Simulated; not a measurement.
System: GeH$_{2}$Cl, charge 0, doublet. GeH2Cl (SMILES [Cl][GeH2], doublet).
B3LYP-D3(BJ)/def2-TZVP minimum from the program:
```
Ge
H 1 1.5514
H 1 1.5514 2 111.76
Cl 1 2.1788 2 106.41 3 -115.75
```
Charge 0, spin multiplicity 2.

Wanted: atomisation energy (electronic, to ground-state atoms), in kcal/mol. Open shells are spin-unrestricted; no spin-orbit coupling. Correlated methods leave the cores frozen (noble-gas shells, and filled d and f shells in the p block). No relativity. CBS(X,Y): correlation extrapolated as X^-3, Hartree-Fock from the larger set. A bracket is a step between two methods taken in the basis named. Double hybrids freeze cores in their MP2 part. Where a partner has so few electrons that a lower coupled-cluster level is exact, that level stands in.

CCSD(T)/CBS(def2-TZVPP,def2-QZVPP) + [CCSDT(Q) - CCSD(T)]/def2-TZVPP + [CCSDTQ - CCSDT(Q)]/def2-SVP gives 218.3 kcal/mol.

Problem. How far off this value is PBE/def2-TZVPD, in which direction, and how far these levels: r2SCAN/def2-TZVPD, B3LYP/def2-TZVPD, wB97M-V/def2-TZVPD, B2PLYP/def2-TZVPD, CCSD(T)/CBS(def2-TZVPP,def2-QZVPP)?

Solution. PBE gives 216.9 kcal/mol, 1.4 kcal/mol below it. Differences of the others: r2SCAN/def2-TZVPD 3.3; B3LYP/def2-TZVPD -4.7; wB97M-V/def2-TZVPD -1.3; B2PLYP/def2-TZVPD -5.9; CCSD(T)/CBS(def2-TZVPP,def2-QZVPP) -0.2 kcal/mol.
